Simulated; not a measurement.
`F[SiH](Cl)O[SiH3]` + CH₃OH → `CO[SiH](Cl)O[SiH3]` + H–F  (ligand exchange at the Si–F bond)

Calculated with an electronic-structure code (gas phase, PBE0-D4/def2-TZVP geometries, no zero-point term in ΔE). CCSD(T)/CBS is the MP2 limit (def2-TZVPP, def2-QZVPP) plus CCSD(T) − MP2 in def2-TZVPP, frozen cores. This one scheme is used for every species. DFT in def2-TZVPP. B3LYP here is the variant with VWN-RPA as its local correlation; programs differ in this. One conformer a species, not always the lowest.

`F[SiH](Cl)O[SiH3]`:

Z-matrix (Å, degrees):
```
Si
Cl 1 2.036
O 1 1.603 2 110.5
F 1 1.584 2 107.3 3 -119.4
H 1 1.466 2 110.1 3 122.5
Si 3 1.647 1 149.6 2 -34.0
H 6 1.483 3 109.5 1 -72.4
H 6 1.483 3 109.5 1 48.2
H 6 1.481 3 107.4 1 168.0
```

CH₃OH:

```xyz
6

C     0.035   -0.194   -0.297
O    -0.441    0.849    0.522
H    -0.425   -0.066   -1.277
H    -0.243   -1.185    0.083
H     1.124   -0.160   -0.425
H    -0.051    0.756    1.393
```

`CO[SiH](Cl)O[SiH3]`:

Z-matrix (Å, degrees):
```
C
O 1 1.412
H 1 1.094 2 111.0
H 1 1.090 2 107.9 3 119.4
H 1 1.095 2 111.3 3 -121.5
Si 2 1.622 1 126.0 3 60.1
O 6 1.609 2 108.0 1 -173.1
Cl 6 2.054 2 109.1 1 -53.3
H 6 1.473 2 112.7 1 65.8
Si 7 1.645 6 143.5 2 47.7
H 10 1.483 7 109.5 6 -87.3
H 10 1.484 7 110.2 6 33.4
H 10 1.482 7 107.7 6 153.4
```

H–F:

```xyz
2

F     0.339    0.203   -0.235
H    -0.339   -0.203    0.235
```

**Question.** Is it downhill or uphill in electronic energy at CCSD(T)/CBS, and by how much? (Estimate.)

**Answer.** The calculation gave: Uphill: ΔE = +0.35 eV.

**Question.** What do these levels give: PBE-D4, PBE0-D4, ωB97M-V, PBE, PBE0, B3LYP, HF/def2-TZVPP, MP2/def2-TZVPP, CCSD/def2-TZVPP, CCSD(T)/def2-TZVPP, HF/CBS(def2), MP2/CBS(def2)? (Best estimate.)

**Answer.** The program gave: PBE-D4 0.37, PBE0-D4 0.36, ωB97M-V 0.39, PBE 0.44, PBE0 0.42, B3LYP 0.48, HF/def2-TZVPP 0.49, MP2/def2-TZVPP 0.33, CCSD/def2-TZVPP 0.38, CCSD(T)/def2-TZVPP 0.36, HF/CBS(def2) 0.50, MP2/CBS(def2) 0.32 eV.

Largest T1 diagnostic among the species: 0.011.

The D4 term adds −0.10 eV with B3LYP and −0.06 eV with PBE0; it sums over pairs of atoms, weighted by their polarisabilities, and B3LYP, whose exchange is more repulsive, gets the larger term. In def2-TZVPP, CCSD(T) changes the Hartree–Fock value by −0.13 eV (the triples alone add −0.02 eV) and MP2 changes it by −0.16 eV.

Wall-clock times of runs on species here (2 to 13 atoms): PBE-D4/def2-TZVPP single point (4 runs), 0.2 to 11 s each on 2 to 4 threads, plus one NVIDIA H100 GPU for one of the runs; wB97M-V/def2-TZVPP single point (4 runs), 0.55 to 11 s each on 2 to 4 threads, plus one NVIDIA H100 GPU for one of the runs; MP2/def2-QZVPP single point (2 runs), 11 to 15 s each on 2 to 4 threads, plus one NVIDIA H100 GPU for one of the runs; CCSD(T)/def2-QZVPP single point (2 runs), 0.75 to 87 s each on 2 threads. They ran on AMD EPYC 7R13 or Arm Neoverse V2 (where recorded). Some hosts and some GPUs were shared, so the times are rough. The program was a development build.
